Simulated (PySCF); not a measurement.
Magnetic shielding above rings: a mixed set.

NICS is the negative of the GIAO shielding at a point without a nucleus: at the ring centre (0) and 1 Å above and below it (1); zz is the component along the ring normal. Level: GIAO PBE0/pcSseg-1 (PySCF, non-relativistic, gas phase) on the GFN2-xTB geometries, one conformer each. Atom numbers follow the mapped SMILES.

Question: Order these rings by mean NICS(1)zz, lowest (most negative) first (ppm).
A. ring C5–N6–C7–C8–C9 in `[F:1][C:2]([F:3])([F:4])[C:5]1=[N:6][CH2:7][CH2:8][CH2:9]1`
B. ring C2–C3–C4–C5–N10 in `[F:1][c:2]1[cH:3][cH:4][c:5]2[cH:6][cH:7][cH:8][cH:9][n:10]12`
C. ring C3–N4–N5–C6–S7 in `[CH:1]#[C:2][c:3]1[n:4][n:5][cH:6][s:7]1`
D. ring C3–C4–C5–C6–C7–C8 in `[N:1]#[C:2][c:3]1[cH:4][cH:5][cH:6][cH:7][c:8]1[CH2:9][F:10]`
E. ring Si4–C5–Si6–C7–C10 in `[CH3:1][C:2]#[C:3][Si@@H:4]1[CH2:5][SiH2:6][C@H:7]([C:8]#[N:9])[CH2:10]1`

Answer: B (-38.4), C (-29.4), D (-27.7), A (-4.6), E (-0.7).

```tsv
SMILES	ring	NICS(0)	NICS(1)	NICS(1)zz	HOMA	rms pucker (Å)	ring atoms with four or more neighbours
Fc1ccc2ccccn12	5-membered ring with N; formal bonds all aromatic	-19.3	-14.6	-38.4	0.89	0.00	0
C#Cc1nncs1	5-membered ring with 2 N and S; formal bonds all aromatic	-13.6	-12.9	-29.4	0.69	0.00	0
N#Cc1ccccc1CF	6-membered carbocycle; formal bonds all aromatic	-8.8	-11.3	-27.7	0.99	0.00	0
FC(F)(F)C1=NCCC1	5-membered ring with N; formal bonds 1 double, 4 single	-1.9	-3.5	-4.6	–	0.01	3
CC#C[Si@@H]1C[SiH2][C@H](C#N)C1	5-membered ring with 2 Si; formal bonds all single	-4.4	-3.6	-0.7	–	0.19	5
```

NICS(0) gives another order. The isotropic NICS(1) gives another order. HOMA uses Krygowski's 1993 parameters; it is left out where a ring has a four-coordinate atom, a triple bond, no multiple bond or a kind of bond without parameters. NICS(1) and NICS(1)zz are means over the two faces.

Time and hardware: 5 timed runs behind this (PBE0/pcSseg-1 NMR shielding; inputs of 9 to 21 atoms) needed 12 to 80 s of wall time each (median 29 s), on one thread of Arm Neoverse V1 or Arm Neoverse V2 (where recorded). Some hosts were shared with other jobs.
